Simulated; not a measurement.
The numbers below are computed, except where a source is named.
Kinetic energies: the exact non-interacting value of the Kohn-Sham orbitals and orbital-free approximations, as 100 (|E| - |E exact|)/|E exact|, negative where the magnitude is too small. Species: Gd3+ [Xe] 4f7; Yb2+ [Xe] 4f14; Og [Rn] 5f14 6d10 7s2 7p6; Mc [Rn] 5f14 6d10 7s2 7p3. Code: a radial shooting solver on a logarithmic mesh with Libxc functionals. Model: non-relativistic Kohn-Sham, LDA (Slater exchange, Perdew-Wang correlation), spin-polarised, spherical densities, point nucleus. Every spin shell is full or empty, so the densities are truly spherical. Functionals are evaluated on that one density, not self-consistently.

\begin{tabular}{lrrrr}
functional & Gd3+ & Yb2+ & Og & Mc \\ \hline
exact (hartree) & 10811.0 & 13382.2 & 46306.8 & 43567.1 \\
Thomas-Fermi & -4.99 & -4.89 & -4.08 & -4.10 \\
TF + vW & +33.28 & +32.16 & +26.96 & +27.20 \\
TF + vW/5 & +2.66 & +2.52 & +2.13 & +2.16 \\
LC94 & -0.01 & -0.06 & +0.03 & +0.03 \\
APBEK & +0.02 & -0.02 & +0.03 & +0.04 \\
Pearson & -0.93 & -0.95 & -0.74 & -0.74 \\
LKT & +17.35 & +16.68 & +13.74 & +13.88 \\
Ernzerhof & -0.50 & -0.55 & -0.46 & -0.45 \\
\end{tabular}

Cost: 4 timed runs behind this took 0.36 to 0.53 s of wall time each, on one thread (processor not recorded).
